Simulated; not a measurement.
P2+, 13 electrons, occupied as [Ne] 3s2 3p1.

Method: non-relativistic Kohn-Sham, PW91, spin-polarised, spherical densities, point nucleus; open shells are filled with parallel spins first; computed with a radial shooting solver on a logarithmic mesh with Libxc functionals.

Energy parts (hartree):
part                      energy
total                 -340.13934
kinetic                339.70029
electron-nucleus      -798.94006
Hartree                141.58144
exchange-correlation   -22.48101

Orbitals (lengths in bohr, moments of r in powers of bohr):
| orbital | occ. | eigenvalue (hartree) | <r> |
|---|---|---|---|
| 1s up | 1 | -77.28117 | 0.1040 |
| 1s down | 1 | -77.27580 | 0.1040 |
| 2s up | 1 | -7.22900 | 0.5212 |
| 2s down | 1 | -7.22310 | 0.5211 |
| 2p up | 3 | -5.45218 | 0.4847 |
| 2p down | 3 | -5.44433 | 0.4845 |
| 3s up | 1 | -1.26926 | 1.744 |
| 3s down | 1 | -1.21777 | 1.747 |
| 3p up | 1 | -0.91651 | 1.962 |
| 3p down | 0 | -0.86653 | 1.981 |
| 3d up | 0 | -0.46212 | 2.627 |
| 3d down | 0 | -0.42173 | 2.706 |
| 4s up | 0 | -0.41071 | 4.164 |

The highest occupied level is 3p up at -24.940 eV. Spin moment in Bohr magnetons: 1. Virial ratio -V/T = 2.00129. For comparison, the ionisation energy in NIST's Atomic Spectra Database is 30.203 eV (measured). In exact Kohn-Sham theory the highest level is minus the ionisation energy, but local and semilocal functionals leave it too shallow, through self-interaction and a potential that decays too fast; potentials with the right tail come closer. The electron density at the nucleus is 2194 e/bohr^3. The density falls to 0.001 e/bohr^3 at r = 3.45 bohr. The spin density at the nucleus is -0.14666 e/bohr^3 (1s -0.08826, 2s 0.02528, 3s -0.08369), a Fermi contact field of -7.69 T. Summed over all electrons, <r^2> = 13.90 bohr^2, which gives a Langevin (diamagnetic) susceptibility term of -11 x 10^-6 cm^3/mol.

The run behind this took 0.11 s on one thread of Arm Neoverse V2. The host was shared with other jobs.
